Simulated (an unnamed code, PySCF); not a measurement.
This quartet lies 0.39 eV below the relaxed doublet at the level B3LYP-D3(BJ)/def2-TZVP // PBE-D3(BJ)/def2-SVP (PySCF); other levels give the other order.

Species: [Co(formamidinato)2] (charge 0, multiplicity 4).

Question: Give a relaxed geometry from the unnamed code with PBE-D3(BJ)/def2-SVP.

Answer: Several could match; the one computed here: the end point of this relaxation, one of several conformers.
Cartesian coordinates (Å) in one orientation:
```xyz
13

Co     0.000     0.000     0.000
C      1.694     1.746    -0.090
N      0.611     1.738    -0.860
N      1.760     0.706     0.735
H      2.471     2.547    -0.130
H      0.487     2.506    -1.523
H      2.564     0.640     1.362
C     -1.694    -1.746     0.089
N     -0.632    -1.798    -0.709
N     -1.739    -0.646     0.834
H     -2.471    -2.547     0.130
H     -0.525    -2.614    -1.314
H     -2.526    -0.531     1.475
```
